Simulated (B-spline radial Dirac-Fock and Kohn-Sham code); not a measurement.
Model: Dirac-Fock energy differences between relaxed states, corrected for Breit and QED terms. Program: an atomic code on a B-spline grid. Electron correlation is not included.

Question: An atom or ion in its tabulated ground configuration has these computed binding energies (the last is its least bound level). Which is it?

```tsv
level	binding energy (eV)
K	142723.5
N3	2151.2
N5	1770.3
O1	1171.7
O2	1080.9
O3	967.9
O4,5	825.4
```

Answer: Fm²⁸⁺: Z = 100 with 72 electrons, [Xe] 4f14 5d4. The hydrogen-like estimate √(E/Ry) = 102.4 for the K level lies 2.4 above Z (screening lowers it, relativity raises it); the outermost level, at 825.4 eV, fixes the charge.

Question: An atom or ion in its tabulated ground configuration has these computed binding energies (the last is its least bound level). Which is it?

| level | binding energy (eV) |
| --- | --- |
| K | 88231.5 |
| L1 | 19791.3 |
| L2 | 19199.9 |
| M1 | 7814.1 |
| M2,3 | 7241.9 |

Answer: Hg⁶³⁺: Z = 80 with 17 electrons, [Ne] 3s2 3p5. The hydrogen-like estimate √(E/Ry) = 80.5 for the K level lies 0.5 above Z (screening lowers it, relativity raises it); the outermost level, at 7241.9 eV, fixes the charge.

Question: An atom or ion in its tabulated ground configuration has these computed binding energies (the last is its least bound level). Which is it?

| level | binding energy (eV) |
| --- | --- |
| 2p1/2 | 8127.5 |
| 2p3/2 | 7571.8 |
| 3s | 2700.2 |
| 3p1/2 | 2522.8 |
| 3p3/2 | 2404.9 |
| 3d5/2 | 2083.1 |
| 4p | 1134.9 |

Answer: Pm³⁰⁺: Z = 61 with 31 electrons, [Ar] 3d10 4s2 4p1.

Question: An atom or ion in its tabulated ground configuration has these computed binding energies (the last is its least bound level). Which is it?

| level | binding energy (eV) |
| --- | --- |
| K | 5014.0 |
| L1 | 612.4 |
| L2 | 510.6 |
| M1 | 109.9 |
| M2 | 79.93 |
| M3 | 79.25 |
| M4,5 | 42.21 |

Answer: Ti³⁺: Z = 22 with 19 electrons, [Ar] 3d1. The hydrogen-like estimate √(E/Ry) = 19.2 for the K level lies 2.8 below Z; the outermost level, at 42.21 eV, fixes the charge.

Question: An atom or ion in its tabulated ground configuration has these computed binding energies (the last is its least bound level). Which is it?

```tsv
level	binding energy (eV)
K	69258.6
L1	15071.0
L2	14566.5
L3	13366.0
M1	5863.0
M2	5656.7
M3	5350.6
```

Answer: Hf⁵⁴⁺: Z = 72 with 18 electrons, [Ne] 3s2 3p6. The hydrogen-like estimate √(E/Ry) = 71.3 for the K level lies 0.7 below Z (screening lowers it, relativity raises it); the outermost level, at 5350.6 eV, fixes the charge.
